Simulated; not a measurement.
Reactions of B₂H₆OSi, SMILES `BOB[SiH3]`.

Isolated molecules relaxed with PBE0-D4/def2-TZVP; ΔE leaves out vibrations. CCSD(T)/CBS adds triple-zeta CCSD(T) − MP2 to the extrapolated MP2 energy (def2 sets, frozen cores). This one scheme is used for every species. For Mg outer-core shells are correlated without core-valence functions, which leaves a few kJ/mol of doubt a bond. One conformer a species, not always the lowest.

```tsv
reaction	CCSD/CBS(def2) (kcal/mol)	MP2/CBS(def2) (kcal/mol)
`BOB[SiH3]` + `BN[SiH3]` → `BN([SiH3])[SiH3]` + `BOB`	-15.7	-18.0
`BOB[SiH3]` + `CCN` → `CCN[SiH3]` + `BOB`	-17.0	-19.2
`BOB[SiH3]` + `[AlH2][SH]` → `B[S][AlH2]` + `OB[SiH3]`	7.1	5.4
`BOB[SiH3]` + `[SiH3][SiH2]Cl` → `B[SiH]([SiH3])Cl` + `OB[SiH3]`	29.9	30.5
`BOB[SiH3]` + `[BH2][AlH][OH]` → `B[O][AlH][BH2]` + `OB[SiH3]`	-7.8	-7.6
`BOB[SiH3]` + `[OH][Mg][Cl]` → `[SiH3][O][Mg][Cl]` + `BOB`	-35.5	-36.7
`BOB[SiH3]` + `CC(O)[SiH3]` → `BOC(C)[SiH3]` + `OB[SiH3]`	-9.7	-10.4
`BOB[SiH3]` + `OCOC[SiH3]` → `BCOCO` + `[SiH3]BO[SiH3]`	0.1	0.3
`BOB[SiH3]` + `OCO` → `OCOB[SiH3]` + `BO`	-6.6	-7.4
`BOB[SiH3]` + `BN` → `BN[SiH3]` + `BOB`	-15.4	-17.2
```

Give the CCSD(T)/CBS values in the same order. (An estimate is asked.)

The program gave: -15.6, -16.7, 6.1, 29.3, -7.9, -34.9, -10.4, 0.6, -7.5, -15.0 kcal/mol.

Largest T1 diagnostic: 0.014, for `OB[SiH3]`.

Wall-clock times of runs on species here (4 to 14 atoms): PBE0-D4/def2-TZVP relaxation (24 runs), 3.3 s to 2 min each; PBE0-D4/def2-TZVP vibrational analysis (20 runs), 8.5 s to 5 min each. They ran on 2 to 4 threads of various AMD EPYC, Arm Neoverse and Intel Xeon processors (where recorded). Some hosts were shared, and the program was a development build.
